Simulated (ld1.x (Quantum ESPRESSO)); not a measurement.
# Logarithmic derivatives: fermium, RRKJ

Fm, norm-conserving RRKJ (Kleinman–Bylander form), made with ld1.x (Quantum ESPRESSO) 7.5 (PBE, scalar-relativistic). Core [Xe] 4f14 5d10, reference 5f12 6s2 6p6 6d0 7s2 7p0. Waves: 6p (bound): rc 2.55 bohr; 6d (bound, empty): rc 4.20 bohr; 5f (bound): rc 1.00 bohr; 6s (bound): rc 1.20 bohr. Local part: the s channel. Core correction: none.

Occupied shells without a wave of their own: 7s. They enter only through the test configuration that unscreens the potential.

The phase is arctan(r·u′/u) with u = r·R(r), unwrapped; energies in Ry, scanned from -6 to 5 Ry. A pole is an energy at which the radial function vanishes at the test radius. The pseudo phase is shifted by a multiple of π to meet the all-electron one at the reference energy, and phase errors are pseudo minus all-electron; the curves can meet again beyond the range given. Levels narrower than the energy grid can be missing from the lists of poles. n/a: not evaluated, since a narrow level or a reset projector energy made the automatic matching unsafe.

```csv
channel,radius (bohr),reference energy (Ry),"poles, all-electron","poles, pseudo",unbroken range about the reference energy with phases within 0.05 rad,phase error 1 Ry above the reference energy (rad)
s,4.54,-4.41,"0.06, 2.71","0.05, 2.65",below -0.4,+0.000
p,4.54,-1.83,"0.82, 3.84","0.78, 3.57",n/a,n/a
d,4.54,-0.04,"0.18, 2.13","0.18, 2.55",below 0.6,+0.506
f,4.54,-0.37,"1.59, 4.14","1.60, 4.19",below 2.6,+0.003
```

Phases in the f channel:

```csv
E (Ry),all-electron,pseudo
-6.00,1.483,1.483
-5.48,1.479,1.479
-4.96,1.475,1.475
-4.44,1.470,1.470
-3.92,1.464,1.464
-3.40,1.457,1.457
-2.88,1.448,1.448
-2.36,1.436,1.436
-1.84,1.421,1.421
-1.32,1.400,1.400
-0.80,1.365,1.365
-0.28,1.320,1.320
0.24,1.129,1.129
0.76,-0.428,-0.424
1.28,-1.452,-1.450
1.80,-1.629,-1.627
2.32,-1.835,-1.826
2.84,-3.968,-3.885
3.36,-4.579,-4.570
3.88,-4.681,-4.676
4.40,-4.740,-4.735
4.92,-4.806,-4.796
```

Timing: the calculation behind this took 2.1 s on one thread (processor not recorded).
